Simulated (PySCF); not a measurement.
Members of one series of related molecules.

All values: PBE0/pcSseg-1 (PySCF) at GFN2-xTB geometries, gas phase, one conformer each.

(1) Rank by LUMO energy, highest first.
A. `[SiH3][C@H]1[C@H](Cl)C=C[C@@H]1Cl`
B. `CCO[C@@H]1C=C[C@@H](Cl)[C@H]1[SiH3]`
C. `[SiH3]O[C@@H]1C=C[C@@H](Cl)[C@@H]1[SiH3]`
D. `C=CC[C@@H]1C=C[C@@H](Cl)[C@H]1[SiH3]`

(2) Rank by the highest Hirshfeld charge on any atom, highest value first.
A. `[SiH3][C@@H]1CC=C[C@H]1Cl`
B. `CCO[C@@H]1C=C[C@@H](Cl)[C@H]1[SiH3]`
C. `OC[C@@H]1C=C[C@@H](Cl)[C@@H]1[SiH3]`
D. `[SiH3]O[C@@H]1C=C[C@@H](Cl)[C@@H]1[SiH3]`

(3) Rank by HOMO energy, lowest first.
A. `[C@H]1([C@H](CO)C=C[C@H]1Cl)[SiH3]`
B. `[SiH3][C@@H]1CC=C[C@H]1Cl`
C. `C#C[C@@H]1C=C[C@H](Cl)[C@H]1[SiH3]`

Results:

(1) D (-0.39 eV), B (-0.51 eV), C (-0.73 eV), A (-1.02 eV).

(2) D (+0.389 e), A (+0.312 e), C (+0.297 e), B (+0.283 e).

(3) C (-7.81 eV), A (-7.69 eV), B (-7.50 eV).

All values together:

| SMILES | change | formula | μ (D) | HOMO (eV) | LUMO (eV) | lowest IAO charge (e) | highest IAO charge (e) | lowest Hirshfeld charge (e) | highest Hirshfeld charge (e) |
| --- | --- | --- | --- | --- | --- | --- | --- | --- | --- |
| [SiH3][C@@H]1CC=C[C@H]1Cl | parent | C5H9ClSi | 2.11 | -7.50 | -0.40 | -0.376 (C) | +0.593 (Si) | -0.113 (C) | +0.312 (Si) |
| OC[C@@H]1C=C[C@@H](Cl)[C@@H]1[SiH3] | H on C replaced by CH2OH | C6H11ClOSi | 2.80 | -7.69 | -0.44 | -0.548 (O) | +0.577 (Si) | -0.210 (O) | +0.297 (Si) |
| O[C@@H]1C=C[C@H](Cl)[C@H]1[SiH3] | H on C replaced by OH | C5H9ClOSi | 1.17 | -7.87 | -0.46 | -0.540 (O) | +0.593 (Si) | -0.223 (O) | +0.310 (Si) |
| C=CC[C@@H]1C=C[C@@H](Cl)[C@H]1[SiH3] | H on C replaced by allyl | C8H13ClSi | 2.31 | -7.54 | -0.39 | -0.387 (C) | +0.585 (Si) | -0.119 (C) | +0.282 (Si) |
| O=C(O)[C@@H]1C=C[C@H](Cl)[C@H]1[SiH3] | H on C replaced by COOH | C6H9ClO2Si | 3.25 | -7.74 | -0.62 | -0.483 (O) | +0.595 (Si) | -0.253 (O) | +0.313 (Si) |
| [SiH3][C@H]1[C@H](Cl)C=C[C@@H]1Cl | H on C replaced by Cl | C5H8Cl2Si | 3.31 | -7.91 | -1.02 | -0.383 (C) | +0.596 (Si) | -0.121 (C) | +0.320 (Si) |
| [SiH3]O[C@@H]1C=C[C@@H](Cl)[C@@H]1[SiH3] | H on C replaced by OSiH3 | C5H11ClOSi2 | 2.20 | -7.78 | -0.73 | -0.634 (O) | +0.867 (Si) | -0.189 (O) | +0.389 (Si) |
| C#C[C@@H]1C=C[C@H](Cl)[C@H]1[SiH3] | H on C replaced by ethynyl | C7H9ClSi | 1.86 | -7.81 | -0.42 | -0.376 (C) | +0.593 (Si) | -0.116 (C) | +0.311 (Si) |
| CCO[C@@H]1C=C[C@@H](Cl)[C@H]1[SiH3] | H on C replaced by OC2H5 | C7H13ClOSi | 2.32 | -7.52 | -0.51 | -0.422 (C) | +0.590 (Si) | -0.131 (O) | +0.283 (Si) |

Conformers: `[SiH3:1][C@@H:2]1[CH2:3][CH:4]=[CH:5][C@H:6]1[Cl:7]` with Si1–C2–C3–C4 -97°, C2–C3–C4–C5 -14°, C4–C5–C6–Cl7 -102°, Si1–C2–C6–C5 96°; `[OH:1][CH2:2][C@@H:3]1[CH:4]=[CH:5][C@@H:6]([Cl:7])[C@@H:8]1[SiH3:9]` with H–O1–C2–C3 -57°, O1–C2–C3–C4 63°, C2–C3–C4–C5 -105°, C4–C5–C6–Cl7 -131°, C5–C6–C8–Si9 150°, C2–C3–C8–C6 96°; `[OH:1][C@@H:2]1[CH:3]=[CH:4][C@H:5]([Cl:6])[C@H:7]1[SiH3:8]` with H–O1–C2–C3 57°, O1–C2–C3–C4 -137°, C3–C4–C5–Cl6 133°, C4–C5–C7–Si8 -145°, O1–C2–C7–C5 144°; `[CH2:1]=[CH:2][CH2:3][C@@H:4]1[CH:5]=[CH:6][C@@H:7]([Cl:8])[C@H:9]1[SiH3:10]` with C1–C2–C3–C4 124°, C2–C3–C4–C5 58°, C3–C4–C5–C6 -135°, C5–C6–C7–Cl8 -105°, C6–C7–C9–Si10 -146°, C3–C4–C9–C7 143°; `[O:1]=[C:2]([OH:3])[C@@H:4]1[CH:5]=[CH:6][C@H:7]([Cl:8])[C@H:9]1[SiH3:10]` with O1–C2–O3–H -1°, O1–C2–C4–C5 115°, C2–C4–C5–C6 -130°, C5–C6–C7–Cl8 127°, C6–C7–C9–Si10 -136°, C2–C4–C9–C7 132°; `[SiH3:1][C@H:2]1[C@H:3]([Cl:4])[CH:5]=[CH:6][C@@H:7]1[Cl:8]` with Si1–C2–C3–Cl4 -144°, C2–C3–C5–C6 13°, C5–C6–C7–Cl8 106°, Si1–C2–C7–C6 -99°; `[SiH3:1][O:2][C@@H:3]1[CH:4]=[CH:5][C@@H:6]([Cl:7])[C@@H:8]1[SiH3:9]` with Si1–O2–C3–C4 -77°, O2–C3–C4–C5 -127°, C4–C5–C6–Cl7 -104°, C5–C6–C8–Si9 95°, O2–C3–C8–C6 138°; `[CH:1]#[C:2][C@@H:3]1[CH:4]=[CH:5][C@H:6]([Cl:7])[C@H:8]1[SiH3:9]` with C2–C3–C4–C5 -134°, C4–C5–C6–Cl7 133°, C5–C6–C8–Si9 -144°, C2–C3–C8–C6 141°; `[CH3:1][CH2:2][O:3][C@@H:4]1[CH:5]=[CH:6][C@@H:7]([Cl:8])[C@H:9]1[SiH3:10]` with C1–C2–O3–C4 -174°, C2–O3–C4–C5 -79°, O3–C4–C5–C6 -129°, C5–C6–C7–Cl8 -106°, C6–C7–C9–Si10 -145°, O3–C4–C9–C7 141°.

Problem. Give the shifts from the parent, `[SiH3][C@@H]1CC=C[C@H]1Cl`.

Solution. 
```json
{"SMILES": "OC[C@@H]1C=C[C@@H](Cl)[C@@H]1[SiH3]", "change in μ (D)": "+0.69", "change in HOMO (eV)": "-0.19", "change in LUMO (eV)": "-0.04"}
{"SMILES": "O[C@@H]1C=C[C@H](Cl)[C@H]1[SiH3]", "change in μ (D)": "-0.94", "change in HOMO (eV)": "-0.37", "change in LUMO (eV)": "-0.06"}
{"SMILES": "C=CC[C@@H]1C=C[C@@H](Cl)[C@H]1[SiH3]", "change in μ (D)": "+0.20", "change in HOMO (eV)": "-0.04", "change in LUMO (eV)": "+0.01"}
{"SMILES": "O=C(O)[C@@H]1C=C[C@H](Cl)[C@H]1[SiH3]", "change in μ (D)": "+1.14", "change in HOMO (eV)": "-0.24", "change in LUMO (eV)": "-0.22"}
{"SMILES": "[SiH3][C@H]1[C@H](Cl)C=C[C@@H]1Cl", "change in μ (D)": "+1.20", "change in HOMO (eV)": "-0.41", "change in LUMO (eV)": "-0.62"}
{"SMILES": "[SiH3]O[C@@H]1C=C[C@@H](Cl)[C@@H]1[SiH3]", "change in μ (D)": "+0.09", "change in HOMO (eV)": "-0.28", "change in LUMO (eV)": "-0.33"}
{"SMILES": "C#C[C@@H]1C=C[C@H](Cl)[C@H]1[SiH3]", "change in μ (D)": "-0.25", "change in HOMO (eV)": "-0.31", "change in LUMO (eV)": "-0.02"}
{"SMILES": "CCO[C@@H]1C=C[C@@H](Cl)[C@H]1[SiH3]", "change in μ (D)": "+0.21", "change in HOMO (eV)": "-0.02", "change in LUMO (eV)": "-0.11"}
```

Cost: 9 timed runs behind this (PBE0/pcSseg-1 NMR shielding; inputs of 16 to 23 atoms) needed 46 s to 2.3 min of wall time each (median 73 s), on one thread of various Arm Neoverse processors. The hosts were shared, so the times are rough.
